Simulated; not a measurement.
Species: Np. Configuration: [Rn] 5f4 7s2 7d1 (not the ground configuration).

All-electron calculation, Dirac Kohn-Sham, SOGGA, spin-unpolarised, spherical densities, finite nucleus; open shells fill j = l - 1/2 first; Fermi nuclear charge, rms radius 5.7436 fm. Program: a radial shooting solver on a logarithmic mesh with Libxc functionals.

Energy parts (eV):
part                       energy
total                  -785107.71
kinetic                 965569.11
electron-nucleus      -2029626.12
Hartree                 292013.29
exchange-correlation    -13063.99

Orbitals (lengths in bohr, moments of r in powers of bohr):
| orbital | occ. | eigenvalue (eV) | <r^2> | <r> | small-component weight |
|---|---|---|---|---|---|
| 1s1/2 | 2 | -118701.4 | 0.0002543 | 0.01345 | 1.30e-01 |
| 2s1/2 | 2 | -22266.56 | 0.003739 | 0.05563 | 3.08e-02 |
| 2p1/2 | 2 | -21504.83 | 0.002566 | 0.04495 | 3.10e-02 |
| 2p3/2 | 4 | -17468.29 | 0.003730 | 0.05531 | 2.61e-02 |
| 3s1/2 | 2 | -5644.631 | 0.02419 | 0.1449 | 1.06e-02 |
| 3p1/2 | 2 | -5292.373 | 0.02168 | 0.1359 | 1.06e-02 |
| 3p3/2 | 4 | -4359.781 | 0.02779 | 0.1546 | 9.12e-03 |
| 3d3/2 | 4 | -3794.350 | 0.02082 | 0.1332 | 9.02e-03 |
| 3d5/2 | 6 | -3606.135 | 0.02244 | 0.1387 | 8.66e-03 |
| 4s1/2 | 2 | -1451.045 | 0.1119 | 0.3147 | 3.86e-03 |
| 4p1/2 | 2 | -1290.740 | 0.1114 | 0.3126 | 3.77e-03 |
| 4p3/2 | 4 | -1046.186 | 0.1387 | 0.3494 | 3.21e-03 |
| 4d3/2 | 4 | -788.9128 | 0.1377 | 0.3457 | 3.00e-03 |
| 4d5/2 | 6 | -744.0594 | 0.1464 | 0.3567 | 2.86e-03 |
| 4f5/2 | 6 | -405.6747 | 0.1392 | 0.3449 | 2.52e-03 |
| 4f7/2 | 8 | -393.8761 | 0.1434 | 0.3503 | 2.47e-03 |
| 5s1/2 | 2 | -328.0156 | 0.4781 | 0.6539 | 1.26e-03 |
| 5p1/2 | 2 | -265.0536 | 0.5180 | 0.6791 | 1.16e-03 |
| 5p3/2 | 4 | -206.3264 | 0.6457 | 0.7584 | 9.67e-04 |
| 5d3/2 | 4 | -113.6641 | 0.8153 | 0.8472 | 7.71e-04 |
| 5d5/2 | 6 | -104.9321 | 0.8703 | 0.8753 | 7.28e-04 |
| 6s1/2 | 2 | -54.2248 | 2.315 | 1.440 | 3.06e-04 |
| 6p1/2 | 2 | -35.8637 | 2.895 | 1.605 | 2.45e-04 |
| 6p3/2 | 4 | -26.1893 | 3.813 | 1.841 | 1.87e-04 |
| 5f5/2 | 4 | -9.1853 | 2.336 | 1.375 | 3.28e-04 |
| 5f7/2 | 0 | -8.2156 | 2.495 | 1.418 | 3.13e-04 |
| 7s1/2 | 2 | -7.3619 | 15.01 | 3.661 | 4.71e-05 |
| 7d3/2 | 1 | -0.6981 | 144.7 | 11.40 | 3.93e-06 |
| 7d5/2 | 0 | -0.6741 | 150.4 | 11.64 | 3.79e-06 |

The highest occupied level is 7d3/2 at -0.698 eV. The configuration is held as typed, so some empty levels lie below it. The density falls to 0.001 e/bohr^3 at r = 4.98 bohr.

Timing: the calculation behind this took 0.21 s of wall time on one thread (processor not recorded).
